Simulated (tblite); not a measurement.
CH4N, charge -1, singlet, geometry from GFN2-xTB (a state made from the parent by changing its charge); GFN1-xTB run with tblite.

Input for tblite:
```
$ tblite run mol.xyz --method gfn1 --charge -1 --spin 0 --efield 0,0,0.1 --json tblite.json --no-restart

# file mol.xyz
6

C     -0.55009148     0.13763145     0.11693591
N      0.70591414    -0.29093378    -0.23103345
H     -0.83922377     0.17135556     1.26181893
H     -1.30757821    -0.53288115    -0.33122954
H     -0.89147856     1.21833411    -0.21627359
H      1.39743039     0.35393926     0.20130295
```

What the program printed (banner, timings and long lists left out):

```
xTB calculator
 | screened Coulomb repulsion
 | Coulomb electrostatics
 |  * isotropic Klopman-Ohno-Mataga-Nishimoto electrostatics
 |  * onsite third-order electrostatics
 | DFT-D3(BJ) dispersion correction
 | Interactions (1)
 | [1] electric field

halogen bonding energy    0.0000000000000E+00 Eh
repulsion energy          6.3943855978523E-02 Eh
dispersion energy        -8.4861765542681E-04 Eh
interaction energy        0.0000000000000E+00 Eh
number of electrons       1.4000000000000E+01 e
integral cutoff           1.9731147476801E+01 bohr

------------------------------------------------------------
  cycle        total energy    energy error   density error
------------------------------------------------------------
      1     -7.482036836056  -7.5451321E+00   4.3019124E-01
      2     -7.570663977228  -8.8627141E-02   2.1937298E-01
      3     -7.576962103288  -6.2981261E-03   7.0623213E-02
      4     -7.577795078295  -8.3297501E-04   1.4443543E-02
      5     -7.578105534745  -3.1045645E-04   5.5785407E-03
      6     -7.578158954204  -5.3419459E-05   2.4198472E-04
      7     -7.578158970936  -1.6731674E-08   1.4906344E-04
      8     -7.578159003227  -3.2291576E-08   4.9076132E-05
      9     -7.578159007020  -3.7925716E-09   1.2342097E-05
------------------------------------------------------------

electronic energy        -7.6412542453428E+00 Eh
total energy             -7.5781590070197E+00 Eh

Post processing:
 | Mayer-Wiberg bond orders

[Info] JSON dump of results written to 'tblite.json'
```
